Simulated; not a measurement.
Isolated molecules relaxed with PBE0-D4/def2-TZVP; ΔE leaves out vibrations. CCSD(T)/CBS is the MP2 limit (def2-TZVPP, def2-QZVPP) plus CCSD(T) − MP2 in def2-TZVPP, frozen cores. DFT in def2-TZVPP. B3LYP here is the variant with VWN-RPA as its local correlation; programs differ in this. For Ge outer-core shells are correlated without core-valence functions, which leaves a few kJ/mol of doubt a bond. Scalar relativity is left out up to krypton. Each species was taken in one conformer, which may not be the lowest.

Reaction (formal exchange of groups at the Si–Si bond): `[SiH3][SiH]1OC[SiH2]1` + `O=[CH][GeH3]` → `O=[CH][GeH2][SiH3]` + `C1O[SiH2][SiH2]1`

| level | ΔE (kJ/mol) |
| --- | --- |
| ωB97M-V | -19.3 |
| B3LYP | -19.2 |

Q: What does CCSD(T)/CBS give? (Estimate.)

A: Computed: -18.7 kJ/mol. The listed levels differ from it by -0.6, -0.5 kJ/mol.

Largest T1 diagnostic among the species: 0.015.

CCSD(T)/CBS has its own doubt, a few kJ/mol and more with outer-core shells, so smaller differences from it don't rank the levels.

Wall-clock times of runs on species here: PBE0-D4/def2-TZVP vibrational analysis (3 runs), 87 s to 3.1 min each. They ran on 2 to 4 threads of Arm Neoverse V1 or Intel Xeon Platinum 8259CL (where recorded). Some shared hosts; development build.
